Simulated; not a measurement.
Q: Po V, configuration [Hg] (the NIST ground configuration). Calculated with a radial shooting solver on a logarithmic mesh with Libxc functionals: Dirac Kohn-Sham, PBE, spin-unpolarised, spherical densities, finite nucleus; Fermi nuclear charge, rms radius 5.5628 fm. Some entries of the table are withheld. Estimate them.

| orbital | occ. | eigenvalue (Ry) | <r> (bohr) |
|---|---|---|---|
| 1s1/2 | 2 | -6840.994 | 0.01554 |
| 2s1/2 | 2 | -1236.116 | 0.06468 |
| 2p1/2 | 2 | -1188.926 | 0.05291 |
| 2p3/2 | 4 | -1008.403 | 0.06208 |
| 3s1/2 | 2 | -302.2522 | 0.1681 |
| 3p1/2 | 2 | -280.7591 | 0.1587 |
| 3p3/2 | 4 | -240.2015 | 0.1754 |
| 3d3/2 | 4 | -204.8710 | 0.1521 |
| 3d5/2 | 6 | -196.3054 | 0.1571 |
| 4s1/2 | 2 | -72.59658 | 0.3700 |
| 4p1/2 | 2 | -63.17999 | 0.3704 |
| 4p3/2 | 4 | -53.11774 | 0.4052 |
| 4d3/2 | 4 | -37.77260 | (1) |
| 4d5/2 | 6 | -35.89452 | (2) |
| 4f5/2 | 6 | -15.93902 | 0.4260 |
| 5s1/2 | 2 | -15.57734 | 0.8100 |
| 4f7/2 | 8 | -15.49946 | 0.4320 |
| 5p1/2 | 2 | -12.25724 | 0.8587 |
| 5p3/2 | 4 | -10.25944 | 0.9452 |
| 5d3/2 | 4 | -5.55197 | 1.136 |
| 5d5/2 | 6 | -5.29285 | 1.172 |
| 6s1/2 | 2 | -3.95314 | 1.886 |
| 6p1/2 | 0 | -3.11257 | 2.128 |
| 6p3/2 | 0 | -2.81205 | 2.323 |
| 6d3/2 | 0 | (3) | 3.066 |
| 6d5/2 | 0 | (4) | 3.127 |
| 7s1/2 | 0 | -1.70779 | 3.761 |
| 5f5/2 | 0 | -1.51147 | 2.549 |
| 5f7/2 | 0 | -1.50237 | 2.576 |

A: 
(1) 4d3/2 <r> (bohr): 0.4079
(2) 4d5/2 <r> (bohr): 0.4189
(3) 6d3/2 eigenvalue (Ry): -1.78461
(4) 6d5/2 eigenvalue (Ry): -1.74973

The run behind this took 0.21 s on one thread (processor not recorded).
